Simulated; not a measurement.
The numbers below are computed, except where a source is named.
All-electron atom: Fm I in [Rn] 5f11 7s2 7p1 (not the ground configuration).

Level of theory: Dirac Kohn-Sham, PBE, spin-unpolarised, spherical densities, point nucleus; open shells fill j = l - 1/2 first (a radial shooting solver on a logarithmic mesh with Libxc functionals).

Energy parts (hartree):
part                       energy
total                 -34923.0574
kinetic                45299.3797
electron-nucleus      -92498.6064
Hartree                12837.3993
exchange-correlation    -561.2300

Orbitals (lengths in bohr, moments of r in powers of bohr):
| orbital | occ. | eigenvalue (hartree) | <r^4> |
|---|---|---|---|
| 1s1/2 | 2 | -5239.506 | 1.230e-07 |
| 2s1/2 | 2 | -1011.067 | 0.00001595 |
| 2p1/2 | 2 | -976.8164 | 8.893e-06 |
| 2p3/2 | 4 | -761.6003 | 0.00001968 |
| 3s1/2 | 2 | -261.9283 | 0.0005674 |
| 3p1/2 | 2 | -246.4893 | 0.0004745 |
| 3p3/2 | 4 | -195.8126 | 0.0008439 |
| 3d3/2 | 4 | -172.4601 | 0.0005222 |
| 3d5/2 | 6 | -162.7448 | 0.0006115 |
| 4s1/2 | 2 | -70.00379 | 0.01106 |
| 4p1/2 | 2 | -62.90580 | 0.01105 |
| 4p3/2 | 4 | -49.14815 | 0.01838 |
| 4d3/2 | 4 | -38.20835 | 0.01837 |
| 4d5/2 | 6 | -35.77143 | 0.02099 |
| 4f5/2 | 6 | -21.35664 | 0.01954 |
| 4f7/2 | 8 | -20.67982 | 0.02081 |
| 5s1/2 | 2 | -16.25924 | 0.1802 |
| 5p1/2 | 2 | -13.34401 | 0.2087 |
| 5p3/2 | 4 | -9.78093 | 0.3519 |
| 5d3/2 | 4 | -5.57916 | 0.5405 |
| 5d5/2 | 6 | -5.05240 | 0.6294 |
| 6s1/2 | 2 | -2.42181 | 4.284 |
| 6p1/2 | 2 | -1.54694 | 6.864 |
| 6p3/2 | 4 | -0.97968 | 14.41 |
| 5f5/2 | 6 | -0.46139 | 4.049 |
| 5f7/2 | 5 | -0.38568 | 4.856 |
| 7s1/2 | 2 | -0.21522 | 298.6 |
| 7p1/2 | 1 | -0.08690 | 1009 |
| 7p3/2 | 0 | -0.05280 | 2343 |

The highest occupied level is 7p1/2 at -2.365 eV. The density falls to 0.001 e/bohr^3 at r = 5.30 bohr.

The run behind this took 0.27 s (wall time) on one thread (processor not recorded).
